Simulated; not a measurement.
Values are calculated unless marked as measured or tabulated.
The mean radii <r> (bohr) of the occupied orbitals of an atom or ion are listed with their occupations. Level of theory: scalar-relativistic Kohn-Sham, PBE, spin-polarised, spherical densities, point nucleus (a radial shooting solver on a logarithmic mesh with Libxc functionals).

orbital  occ.      <r>
1s up       1  0.01455
1s down     1  0.01455
2s up       1  0.06116
2s down     1  0.06116
2p up       3  0.05640
2p down     3  0.05640
3s up       1   0.1578
3s down     1   0.1578
3p up       3   0.1611
3p down     3   0.1611
3d up       5   0.1463
3d down     5   0.1463
4s up       1   0.3438
4s down     1   0.3438
4p up       3   0.3687
4p down     3   0.3687
4d up       5   0.3842
4d down     5   0.3842
4f up       7   0.3877
4f down     7   0.3877
5s up       1   0.7314
5s down     1   0.7314
5p up       3   0.8256
5p down     3   0.8255
5d up       5   0.9957
5d down     5   0.9955
6s up       1    1.674
6s down     1    1.671
6p up       3    2.089
6p down     3    2.076
7s up       1    4.276

Name the element and its charge. Open shells, if any, are filled with parallel spins first.

Answer. Z = 88, radium, charge +1: Ra+ in [Rn] 7s1. The 1s radius gives Z: for a bare nucleus <r> = (2 gamma + 1)/(2Z) with gamma = sqrt(1 - (Z/c)^2), 0.01439 bohr for Z = 88, and screening makes it slightly larger (0.01455 here). The occupations add up to 87, and the charge is Z minus that.

Timing: the calculation behind this took 0.34 s (wall time) on one thread of Arm Neoverse V2. The host was shared, so the time is rough.
